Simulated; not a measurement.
Species: the bohrium ion Bh+. Configuration: [Rn] 5f14 6d4 7s2.

Calculated with a radial shooting solver on a logarithmic mesh with Libxc functionals: Dirac Kohn-Sham, PBE, spin-unpolarised, spherical densities, finite nucleus; open shells fill j = l - 1/2 first; Fermi nuclear charge, rms radius 5.97 fm (estimated from 0.836 A^(1/3) + 0.57 fm).

Energy parts (hartree):
| part | energy |
|---|---|
| total | -41792.5014 |
| kinetic | 56862.8490 |
| electron-nucleus | -113126.1600 |
| Hartree | 15111.2504 |
| exchange-correlation | -640.4408 |

Orbitals (lengths in bohr, moments of r in powers of bohr; r(max) is where P^2 peaks):
| orbital | occ. | eigenvalue (hartree) | <r^2> | r(max) |
|---|---|---|---|---|
| 1s1/2 | 2 | -6220.012 | 0.0001652 | 0.005945 |
| 2s1/2 | 2 | -1236.297 | 0.002367 | 0.03779 |
| 2p1/2 | 2 | -1201.746 | 0.001554 | 0.02538 |
| 2p3/2 | 4 | -893.4040 | 0.002704 | 0.03652 |
| 3s1/2 | 2 | -326.8864 | 0.01551 | 0.1081 |
| 3p1/2 | 2 | -310.2709 | 0.01364 | 0.09875 |
| 3p3/2 | 4 | -236.5104 | 0.01962 | 0.1204 |
| 3d3/2 | 4 | -210.4550 | 0.01443 | 0.09142 |
| 3d5/2 | 6 | -197.1407 | 0.01597 | 0.09685 |
| 4s1/2 | 2 | -90.88541 | 0.07005 | 0.2393 |
| 4p1/2 | 2 | -82.89959 | 0.06836 | 0.2338 |
| 4p3/2 | 4 | -62.28188 | 0.09294 | 0.2739 |
| 4d3/2 | 4 | -49.79150 | 0.08905 | 0.2601 |
| 4d5/2 | 6 | -46.30508 | 0.09623 | 0.2707 |
| 4f5/2 | 6 | -29.86820 | 0.08406 | 0.2230 |
| 4f7/2 | 8 | -28.86325 | 0.08727 | 0.2275 |
| 5s1/2 | 2 | -22.49010 | 0.2769 | 0.4805 |
| 5p1/2 | 2 | -19.02799 | 0.2902 | 0.4868 |
| 5p3/2 | 4 | -13.36323 | 0.3935 | 0.5641 |
| 5d3/2 | 4 | -8.31120 | 0.4569 | 0.5883 |
| 5d5/2 | 6 | -7.49063 | 0.4961 | 0.6112 |
| 5f5/2 | 6 | -1.70605 | 0.7970 | 0.6806 |
| 5f7/2 | 8 | -1.55603 | 0.8423 | 0.6947 |
| 6s1/2 | 2 | -3.86650 | 1.244 | 0.9784 |
| 6p1/2 | 2 | -2.72383 | 1.476 | 1.040 |
| 6p3/2 | 4 | -1.70744 | 2.206 | 1.246 |
| 6d3/2 | 4 | -0.49870 | 4.631 | 1.590 |
| 6d5/2 | 0 | -0.43243 | 5.376 | 1.694 |
| 7s1/2 | 2 | -0.53756 | 8.303 | 2.379 |

The highest occupied level is 6d3/2 at -13.570 eV. Summed over all electrons, <r^2> = 71.52 bohr^2, which gives a Langevin (diamagnetic) susceptibility term of -56.6 x 10^-6 cm^3/mol.

Time and hardware: the run behind this took 0.22 s on one thread (processor not recorded).
